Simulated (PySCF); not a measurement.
## Distorted geometries of Gd(CN)3

Gd(CN)3 (singlet in the valence; each metal's 4f electrons, 7 of them, lie in its core potential, out of spins and levels). PySCF 2.14.0, RKS PBE, Gd lcecp-1-SVP with ECP53, C def2-SVP, N def2-SVP; non-relativistic Hamiltonian with scalar-relativistic core potentials where named; density fitting; no spin-orbit coupling. Relaxed geometry:

```xyz
7

Gd    0.0000    0.0000    0.0000
C     2.3705    0.0000    0.0000
N     3.5513    0.0000    0.0000
C    -1.1852    2.0529    0.0000
N    -1.7757    3.0755    0.0000
C    -1.1852   -2.0529    0.0000
N    -1.7757   -3.0755    0.0000
```

Task: Order these distorted geometries by energy above the relaxed one, lowest first.
A.
```xyz
7

Gd    0.0941    0.0488   -0.0967
C     2.3399   -0.0018   -0.0826
N     3.5886   -0.0219    0.1537
C    -1.2311    2.2143    0.0829
N    -1.8147    2.9996   -0.1836
C    -1.3441   -1.9646   -0.0189
N    -1.6328   -3.2744    0.1451
```
B.
```xyz
7

Gd    0.1210   -0.0109   -0.0005
C     2.2641    0.0387   -0.0017
N     3.4219   -0.0701    0.0547
C    -1.0154    1.9733   -0.0586
N    -1.7029    3.2406   -0.0495
C    -1.2913   -2.2989   -0.1444
N    -1.7974   -2.8726    0.2001
```
C.
```xyz
7

Gd   -0.0741    0.0723    0.0336
C     2.3602   -0.0645   -0.0027
N     3.6030   -0.0683   -0.0877
C    -1.1648    2.1794    0.0721
N    -1.8678    3.1135    0.0303
C    -1.1241   -2.1297   -0.0462
N    -1.7324   -3.1027    0.0005
```

Result: C (0.36 eV), A (4.04 eV), B (17.50 eV).

Task: Which forces (eV/Å) act in the one that lies 0.36 eV up?

Result: 
```
Gd   0.76 -0.76 -0.03
C    5.01  0.16 -0.40
N   -5.73 -0.01  0.40
C    0.59 -1.11  0.02
N   -0.71  1.06 -0.03
C    2.10  4.04 -0.11
N   -2.02 -3.37  0.14
```
Forces carry noise of the integration grid, about 0.01 to 0.03 eV/Å.

A frequency check found unstable modes (1, the lowest at -35 cm⁻¹), so the relaxed geometry is a saddle point, or these are noise. An lcecp potential fixes the number of 4f electrons, so in runs with it no electron can move into or out of that shell.

Cost: 4 timed runs behind this (inputs of 7 atoms) needed 6.1 to 24 s of wall time each, on 2 threads of Arm Neoverse V1. The hosts were shared with other jobs.
